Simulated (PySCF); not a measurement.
**Simulated characterisation data**

Computational details: shieldings: GIAO PBE0/pcSseg-1, geometry: GFN2-xTB, in PySCF 2.14 (non-relativistic Hamiltonian, one computed conformer, equivalent nuclei averaged, no solvent model).

Chemical shifts δ = σref − σ; 1H (σref 31.72), 13C (σref 186.93) against TMS, all at this level. Splittings of carbon signals by F and P are missing where no couplings were computed. Where no couplings were computed, multiplicities follow the n + 1 count of equivalent neighbours, and m marks all less simple cases (inequivalent or close neighbours, rings, F or P nearby). Shifts are as computed. Against solution values, carbons near 30 ppm lie about +3 ppm off and those near 130 ppm about +5 ppm. Of 1309 compounds with measured shifts, 239 miss one by over three times the rms of a fit or turn the order of signals round; such compounds aren't used in these exercises. OH and NH positions are gas-phase values without hydrogen bonding to other molecules.

**1.** SMILES C=C/C=C/CO[SiH3], C5H10OSi. 1H NMR (500 MHz, computed): δ 6.64 (m, 1H), 6.34 (m, 1H), 6.18 (m, 1H), 5.52 (m, 1H), 5.45 (m, 1H), 4.91 (s, 3H), 4.38 (d, 2H). 13C{1H} NMR (computed): δ 145.3 (CH), 142.6 (CH), 139.5 (CH), 125.1 (CH2), 70.9 (CH2).

**2.** `C=C1[C@@H](O)[C@H]1[SiH2]C`, C5H10OSi. 1H NMR (500 MHz, computed): δ 5.85 (br s, 1H), 5.61 (br s, 1H), 4.42 (m, 1H), 4.25 (m, 1H), 4.01 (m, 1H), 1.39 (br s, 1H), 1.15 (m, 1H), 0.36 (m, 3H). 13C{1H} NMR (computed): δ 148.5 (C), 107.2 (CH2), 52.6 (CH), 17.2 (CH), -5.2 (CH3).

**3.** `FC(F)(F)OC[SiH3]`, C2H5F3OSi. 1H NMR (500 MHz, computed): δ 4.08 (m, 3H), 4.07 (m, 2H). 13C{1H} NMR (computed): δ 131.6 (C), 56.9 (CH2).

Cost: 3 timed runs behind this (PBE0/pcSseg-1 NMR shielding; inputs of 12 to 17 atoms) needed 30 to 48 s of wall time each, on one thread of Arm Neoverse N1. The hosts were shared with other jobs, which can slow a run.
